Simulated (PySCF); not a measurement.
## NMR problem set

One computed conformer, isolated molecule, equivalent nuclei averaged, no relativistic terms. σ from GIAO-PBE0/pcSseg-1; structure optimised with GFN2-xTB; PySCF.

Chemical shifts δ = σref − σ; TMS for 1H and 13C, all at this level. Splittings of carbon signals by F and P are missing where no couplings were computed. Where no couplings were computed, multiplicities follow the n + 1 count of equivalent neighbours, and m marks all less simple cases (inequivalent or close neighbours, rings, F or P nearby). Shifts are as computed. Against solution values, carbons near 30 ppm lie about +3 ppm off and those near 130 ppm about +5 ppm; carbons on Cl a further +6 ppm. Of 1309 compounds with measured shifts, 239 miss one by over three times the rms of a fit or turn the order of signals round; such compounds aren't used in these exercises. Carbons bonded to Cl come out too deshielded. OH and NH positions are gas-phase values without hydrogen bonding to other molecules.

(1) C5H11ClSi. 1H NMR (400 MHz, computed): δ 5.94 (m, 1H), 5.47 (m, 1H), 3.81 (t, 3H), 3.37 (t, 2H), 2.45 (m, 2H), 1.73 (m, 2H). 13C{1H} NMR (computed): δ 138.8 (CH), 132.3 (CH), 49.7 (CH2), 43.6 (CH2), 18.9 (CH2). Identify the compound.

(2) C4H8O3Si2. 1H NMR (600 MHz, computed): δ 6.60 (m, 1H), 6.48 (m, 1H), 5.96 (m, 1H), 5.41 (d, 2H), 2.24 (br s, 2H), 1.60 (s, 1H). 13C{1H} NMR (computed): δ 146.3, 141.9, 95.6, 88.1. Give a structure.

(3) C4H6F4Si. 1H NMR (400 MHz, computed): δ 5.64 (m, 1H), 4.39 (m, 2H), 0.49 (t, 3H). 13C{1H} NMR (computed): δ 186.6, 131.0, 121.8, -7.2. Give a structure.

Answers

(1) SMILES [SiH3]C/C=C/CCCl. The formula gives 1 degree of unsaturation (no ring in the answer). 5 carbon signals for 5 carbons: no two carbons are equivalent. Carbon types of the structure: 2 × CH, 3 × CH2, leaving 3 H on heteroatoms. δC 138.8, 132.3: alkene CH; the olefinic region. δC 43.6: allylic sp3 CH2; aliphatic region, no heteroatom directly attached. δH 5.94, 5.47: hydrogen on an alkene CH; a vinylic proton, deshielded by the sp2 carbon and the C=C anisotropy. δH 2.45: hydrogen on an allylic sp3 CH2; allylic position.

This is the structure that produced the data.

(2) `C#C[Si](O)(O)O[SiH2]C=C`. Rings plus π bonds: 3 (no ring in the answer). 4 carbon signals for 4 carbons: no two carbons are equivalent. Carbon types of the structure: 1 × C, 2 × CH, 1 × CH2, leaving 4 H on heteroatoms. δC 146.3: alkene CH; the olefinic region. δC 141.9: terminal =CH2 carbon; an sp2 carbon of a C=C bond. δC 95.6: terminal alkyne carbon; the triple bond shields along its axis, which puts it between sp3 and sp2 carbons. δC 88.1: alkyne carbon; the triple bond shields along its axis, which puts it between sp3 and sp2 carbons.

The shifts were computed for this structure.

(3) `C[SiH2]/C(F)=C/C(F)(F)F`. The formula gives 1 degree of unsaturation (no ring in the answer). 4 carbon signals for 4 carbons: no two carbons are equivalent. Carbon types of the structure: 2 × C, 1 × CH, 1 × CH3, leaving 2 H on heteroatoms. δC 186.6: fully substituted alkene carbon. δC 131.0: CF3 carbon; 3 electronegative neighbours deshield it. δC 121.8: alkene CH; the olefinic region. δC -7.2: methyl carbon bonded to Si; an electropositive neighbour leaves it electron-rich and shielded.

The shifts were computed for this structure.

Run times: 3 timed runs behind this (PBE0/pcSseg-1 NMR shielding; inputs of 15 to 18 atoms) took 53 to 67 s of wall time each, on one thread of Arm Neoverse N1 or Arm Neoverse V1. The hosts were shared with other jobs.
